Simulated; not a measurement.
Relaxations of different proposals for one formula. SnHF. Multiplicity 1 throughout.

The numbers are results of frozen-core CCSD(T)/def2-TZVP with def2 ECPs, restricted as run, not measurements.

```csv
,start,first stationary point,final structure,point group,ΔE (kcal/mol)
A,bent 150,minimum,"same bonds, bent, 93°",Cs,0.0
B,bent 90,minimum,"same bonds, bent, 93°",Cs,0.0
C,linear,saddle of order 2 (C∞v; linear; against the end: H–Sn 1.97 against 1.77 Å; F–Sn 2.06 against 1.94 Å; sorted bond angles differing by up to 87°),"same bonds, bent, 93°",Cs,0.0
D,bent 120,minimum,"same bonds, bent, 93°",Cs,0.0
```

A symmetric start tends to keep its symmetry and may stop on a saddle point; such points were followed down their imaginary modes. ΔE is the electronic energy of the final structure above the lowest one found. Bonds are judged by distance (1.2 times the sum of covalent radii, 1.32 for bridging hydrogen, 1.5 where pieces are held stiffly; atoms across a flat four-ring of two O, N, S or halogen bridges, and doubly bridged s-block atoms, are not joined). A few starts can't show that the lowest structure is among them.
Frozen orbitals beyond the core potentials: 5.
